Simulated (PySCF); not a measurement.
Isomers of C5H10Ge. Computed with PBE0-D3(BJ)/def2-SVP geometry optimisation, gas phase in PySCF. Energies are electronic, without zero-point or thermal terms, for one conformer each. No frequencies were run at this level. Point groups hold within 0.08 Å.

**Question.** Rank from lowest to highest electronic energy at this level (kcal/mol).
A. Ge(CCH)Me3, `C#[C][Ge]([CH3])([CH3])[CH3]`
B. `[CH2:1]=[CH:2][GeH:3]1[CH2:4][CH2:5][CH2:6]1` with C1–C2–Ge3–C4 135°, C2–Ge3–C4–C5 133°, Ge3–C4–C5–C6 -22°, C4–C5–C6–Ge3 22°, C2–Ge3–C6–C5 -133°
C. `[CH3][GeH]1[CH2]C=C[CH2]1`

**Answer.** C (0.0), B (26.7), A (26.8).

Neighbours under 2.5 kcal/mol apart (C=[CH][GeH]1[CH2]C[CH2]1 and C#[C][Ge]([CH3])([CH3])[CH3]) can change places with a better method, another conformer or zero-point energy.

| SMILES | E (Eh) | E rel (kcal/mol) | dipole (D) | point group | A, B, C (MHz) |
| --- | --- | --- | --- | --- | --- |
| [CH3][GeH]1[CH2]C=C[CH2]1 | -2272.65219 | 0.0 | 0.51 | Cs | 4294, 1998, 1683 |
| C=[CH][GeH]1[CH2]C[CH2]1 | -2272.60966 | 26.7 | 0.49 | Cs | 6705, 1503, 1414 |
| C#[C][Ge]([CH3])([CH3])[CH3] | -2272.60946 | 26.8 | 0.74 | – | 2904, 1808, 1807 |

Run times: 3 timed runs behind this (PBE0-D3(BJ)/def2-SVP geometry optimisation; inputs of 16 atoms) took 38 s to 1.7 min of wall time each, on one thread of Arm Neoverse V1 or Intel Xeon Platinum 8488C (where recorded). Some hosts were shared with other jobs, which can slow a run.
